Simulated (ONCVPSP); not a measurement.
**niobium (Nb): ONCV pseudisation with PBE, fully relativistic reference atom.**

```
Element                 : niobium (Nb)
Generator               : ONCVPSP 4.0.1
Type                    : optimised norm-conserving Vanderbilt (ONCV)
Functional              : PBE
Relativity              : fully relativistic
Frozen core             : [Ar] 3d10 4s2
Valence charge          : 11
Reference configuration : 4p6 4d3 (charge +2)
Partial waves           : s scattering state at 0.06 Ha: rc 2.05 bohr, ncon 4, nbas 7, qcut 2.7 1/bohr, 1 projector; 4p: rc 1.50 bohr, ncon 4, nbas 9, qcut 7.5 1/bohr, 2 projectors, debl 0.4 Ha; 4d: rc 2.65 bohr, ncon 4, nbas 9, qcut 4.7 1/bohr, 3 projectors, debl 0.5 Ha
Local potential         : polynomial inside 1.25 bohr (lpopt 2, dvloc0 6 Ha)
Core correction         : Teter function fitted to the true core (icmod 2), fcfact 0.6
```

Open shells are filled in proportion to 2j + 1.

In the s channel the program set the typed energies aside and used 0.050 Ha. In the p channel the program set the typed energies aside and used -1.881, 0.250 Ha (j = l + 1/2; the other j can differ). In the d channel the program set the typed energies aside and used -0.699, 0.250, 0.750 Ha (j = l + 1/2; the other j can differ).

All-electron outer shells of the reference configuration (PBE, scalar-relativistic, ld1.x):

| shell | level (eV) | outermost node (bohr) | outermost maximum (bohr) |
| --- | --- | --- | --- |
| 4p | -51.87 | 0.54 | 1.12 |
| 4d | -19.10 | 0.55 | 1.44 |

Calculated quality:

| Quantity | Value |
| --- | --- |
| Cutoffs needed | 21 Ha and 26 Ha (the cutoffs (Ha) at which the residual kinetic energy of the hardest occupied pseudo-wave falls to 1 and 0.1 mHa per electron) |
| Ghost test | no bound ghost flagged but for a GHOST(-) flag that falls on a real empty level of the atom; GHOST(+) flagged for s at 4.9 eV |
| Configuration tests | 1 of 4 tests not solved or not reliable |
| rms error of d²Exc/dni dnj | 10.55 mHa without and 7.37 mHa with the model core |

Generation and tests took about 5.6 s on one core of a shared server CPU.
